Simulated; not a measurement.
Start from `CN(C)B(O)F` and change one element to get `C[N](C)[Ga]([OH])[F]`.

PBE0-D4/def2-TZVP geometries, multiplicity 1. Each molecule was computed in one conformer, which needn't be the lowest.

Scalar relativity is left out up to krypton.

| property | `CN(C)B(O)F` |
| --- | --- |
| HOMO energy (B3LYP/def2-TZVPP) / eV | -6.81 |
| HOMO–LUMO gap (PBE/def2-TZVPP) / eV | 5.33 |
| LUMO energy (ωB97M-V/def2-TZVPP) / eV | 1.92 |
| LUMO energy (PBE0/def2-TZVPP) / eV | 0.51 |
| size of the dipole moment (B3LYP/def2-TZVPP) / D | 3.45 |
| HOMO–LUMO gap (ωB97M-V/def2-TZVPP) / eV | 11.24 |

(1) Give the same properties after the change, and the shifts. (An estimate is asked.)

Answers

(1) Computed: 
| property | `C[N](C)[Ga]([OH])[F]` | shift |
| --- | --- | --- |
| HOMO energy (B3LYP/def2-TZVPP) / eV | -6.44 | 0.37 |
| HOMO–LUMO gap (PBE/def2-TZVPP) / eV | 3.71 | -1.62 |
| LUMO energy (ωB97M-V/def2-TZVPP) / eV | 1.14 | -0.78 |
| LUMO energy (PBE0/def2-TZVPP) / eV | -0.66 | -1.17 |
| size of the dipole moment (B3LYP/def2-TZVPP) / D | 1.35 | -2.10 |
| HOMO–LUMO gap (ωB97M-V/def2-TZVPP) / eV | 10.07 | -1.17 |

With PBE0 the HOMO rises by 0.38 eV and the LUMO falls by 1.17 eV, so the gap narrows by about 1.55 eV. PBE moves the HOMO by 0.32 eV and ωB97M-V by 0.39 eV. Dipoles are sizes alone; their direction can turn.

B3LYP here is the variant with VWN-RPA as its local correlation; programs differ in this.

Positive LUMOs are unbound, so they and the gaps depend on the basis.

Wall times of runs on species here (13 atoms): PBE0-D4/def2-TZVPP single point (2 runs), 2.2 to 15 s each; wB97M-V/def2-TZVPP single point (2 runs), 6.5 to 14 s each; B97M-V/def2-TZVPP single point, 14 s; PBE0-D4/def2-TZVP relaxation (2 runs), 27 to 49 s each; PBE0-D4/def2-TZVP vibrational analysis, 2.1 min. They ran on one NVIDIA H100 GPU, with 2 threads of AMD EPYC 7R13. The hosts and some GPUs were shared, so the times are rough. The program was a development build.
